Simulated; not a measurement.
Correlation energies from several functionals, in hartree. Species: Am+ [Rn] 5f7 7s1; Au+ [Xe] 4f14 5d10; Ra [Rn] 7s2. Calculated with a radial shooting solver on a logarithmic mesh with Libxc functionals: non-relativistic Kohn-Sham, exchange-only PBE, spin-polarised, spherical densities, point nucleus. Every spin shell is full or empty, so the densities are truly spherical. Functionals are evaluated on that one density, not self-consistently.

functional	Am+	Au+	Ra
PW92	-9.9770	-8.1706	-9.1799
PBE	-5.9471	-4.8122	-5.4240
PW91	-6.3704	-5.1611	-5.8165
AM05	-9.4365	-7.6990	-8.6594
OP (B88)	-5.0423	-4.1822	-4.6585
TPSS	-5.9429	-4.8098	-5.4225
revTPSS	-5.9880	-4.8496	-5.4706
r2SCAN	-6.0223	-4.8577	-5.4861
Tao-Mo	-5.8317	-4.7046	-5.3051

Cost: 3 timed runs behind this needed 0.41 to 0.47 s of wall time each, on one thread (processor not recorded).
